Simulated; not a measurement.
Polarisabilities and homonuclear dispersion coefficients (atomic units). Level of theory: scalar-relativistic Kohn-Sham, LDA (Slater exchange, Perdew-Wang correlation), spin-polarised, spherical densities, finite nucleus; open shells are filled with parallel spins first (spin-orbit coupling, left out, can overturn this in heavy ions); Fermi nuclear charge, rms radius of each element as measured or else 0.836 A^(1/3) + 0.57 fm (a radial shooting solver on a logarithmic mesh with Libxc functionals). Response by self-consistent Sternheimer equations with the Hartree and adiabatic LDA kernel, the relativistic mass of each level held fixed and spin-orbit coupling left out. For heavy and open-shell atoms this level of theory can miss by tens of per cent. "Uncoupled" leaves out the induced potential. Quadrupole and octupole values are given only where no p, d or f shell is open.

| species | configuration | alpha1 (bohr^3) | alpha1, uncoupled | alpha2 (bohr^5) | alpha3 (bohr^7) | C6 | C8 | recommended alpha1 |
|---|---|---|---|---|---|---|---|---|
| Si | [Ne] 3s2 3p2 | 41.93 | 62.11 | - | - | 343.2 | - | 37.3 +/- 0.7 |
| Ra+ | [Rn] 7s1 | 94.72 | 127.6 | 2672 | 29880 | 1057 | 103300 | - |
| Sg2+ | [Rn] 5f14 6d3 7s1 | 21.18 | 34.84 | - | - | 178.4 | - | - |
| Tb+ | [Xe] 4f9 6s1 | 65.80 | 108.8 | - | - | 544.5 | - | - |
| Sr3+ | [Ar] 3d10 4s2 4p5 | 4.503 | 7.142 | - | - | 18.72 | - | - |
| P | [Ne] 3s2 3p3 | 27.95 | 41.92 | - | - | 208.3 | - | 25 +/- 1 |
| Th+ | [Rn] 6d1 7s2 | 81.91 | 136.7 | - | - | 1158 | - | - |

Recommended values: Schwerdtfeger and Nagle, table of static dipole polarisabilities (2023 update), measured or computed.

Timing: 7 timed runs behind this needed 0.4 to 2.1 s of wall time each (median 1.5 s), on one thread (processor not recorded).
